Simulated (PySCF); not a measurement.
BrHOSe. Atoms are numbered in the order given.

```xyz
4

Se    -0.0094    -0.6651     0.7927
Br     0.1463     1.1612    -0.6831
O     -0.4272    -2.0052    -0.3226
H     -1.3841    -1.9876    -0.4620
```
Charge 0, spin multiplicity 1.

Coordinates come from a B3LYP-D3(BJ)/def2-TZVP optimisation. The values are those of a single conformer.

All values below come from ωB97X/def2-TZVPD in PySCF.

Mulliken values depend strongly on the basis, most of all with diffuse functions as here. ESP charges are fitted to the potential on shells at 1.4 to 2.0 van der Waals radii. Atomic charges (e):

```csv
atom,IAO,Mulliken,meta-Löwdin,ESP fit
Se1,0.48,0.29,…,0.16
Br2,-0.17,-0.15,…,-0.10
O3,-0.68,-0.50,…,-0.41
H4,0.38,0.36,…,0.36
```

Task: Complete the blanks. (The exact figures need the calculation; the answer reports its results.)

Result: 
- Se1, meta-Löwdin: 0.46
- Br2, meta-Löwdin: -0.18
- O3, meta-Löwdin: -0.64
- H4, meta-Löwdin: 0.35
